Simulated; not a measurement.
Basis-set extrapolation for CH2FNOSi (PBE0-D4/def2-TZVP geometry, frozen core). Multiplicity 1, RHF reference.

|  | def2-TZVPP | def2-QZVPP |
| --- | --- | --- |
| HF | -556.860470 | -556.881865 |
| MP2 correlation | -0.936772 | -1.012124 |
| CCSD(T) correlation | -0.988487 | not run |

Energies in hartree. Use E(X) = E(∞) + A·exp(−7.88·√X) for Hartree–Fock and E(X) = E(∞) + B·X^(−2.97) for correlation, with X = 3 and 4, and add CCSD(T) minus MP2 of the smaller set to the MP2 limit.

Q: What is the CCSD(T) energy at the basis-set limit?

A: HF limit: -556.881865 + (-0.021395) × 0.13774 = -556.88481. MP2 limit: -1.012124 + (-0.075352) × 0.74074 = -1.06794. Higher-order term: -0.988487 − (-0.936772) = -0.05171. Total: -558.00446 hartree, 97.6 kcal/mol below CCSD(T)/def2-TZVPP.

Wall times of runs on this molecule (7 atoms): PBE0-D4/def2-TZVPP single point, 2.5 s; PBE0-D4/def2-TZVP vibrational analysis, 88 s. They ran on 2 threads of Arm Neoverse V2. The hosts were shared with other jobs. The program was a development build.
